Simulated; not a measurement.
Ts, configuration [Rn] 5f14 6d10 7s2 7p5 (a chosen configuration; the ground configuration is not known). All-electron calculation, Dirac Kohn-Sham, PBEsol, spin-unpolarised, spherical densities, point nucleus; open shells are shared between the two j in proportion to 2j + 1. Program: a radial shooting solver on a logarithmic mesh with Libxc functionals.

Normalised radial functions P(r) = r R(r) (large component), r in bohr:

r	6d3/2
0.0005919	0.0001
0.0009565	0.0001
0.001546	0.0004
0.002498	0.0010
0.004037	0.0027
0.006577	0.0079
0.01063	0.0221
0.01718	0.0591
0.02776	0.1391
0.04486	0.2522
0.0725	0.2552
0.1172	-0.0771
0.1893	-0.3772
0.306	0.1866
0.4945	0.4681
0.7991	-0.5956
1.302	-0.9852
2.104	-0.4083
3.4	-0.0587
5.495	-0.0022
8.88	0.0000

6d3/2: eigenvalue -33.912 eV, 3 radial nodes at r = 0.108, 0.275, 0.630 bohr, <r> = 1.31 bohr, 90 % of the charge inside 1.91 bohr.

The calculation behind this took 0.23 s of wall time on one thread (processor not recorded).
